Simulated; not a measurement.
Molecule: HgBr₂ (charge 0, singlet). SMILES: [Br][Hg][Br]
Geometry: optimised at B3LYP-D3(BJ)/def2-TZVP.

Wanted: vertical ionisation energy (to the doublet state of charge +1; each state is the SCF solution reached for its spin), in eV. Cores are frozen in MP2, double hybrids, RPA and coupled cluster. Open shells: UHF or UKS. Spin-orbit coupling is left out. The frozen core is the preceding noble-gas configuration, with the filled d and f shells of earlier blocks. Past Kr the def2 sets carry scalar-relativistic core potentials. 

```
level                 program  vertical ionisation energy (eV)
--------------------  -------  -------------------------------
HF/def2-SVPD          unnamed                             9.93
HF/def2-TZVPPD        unnamed                             9.81
PBE/def2-TZVPD        unnamed                             9.97
CAM-B3LYP/def2-TZVPD  unnamed                            10.72
B2PLYP/def2-TZVPD     unnamed                            10.58
MP2/def2-SVPD         unnamed                            10.80
RI-MP2/def2-TZVPPD    unnamed                            10.84
RI-MP2/def2-QZVPPD    unnamed                            10.94
CCSD/def2-SVPD        unnamed                            10.60
```
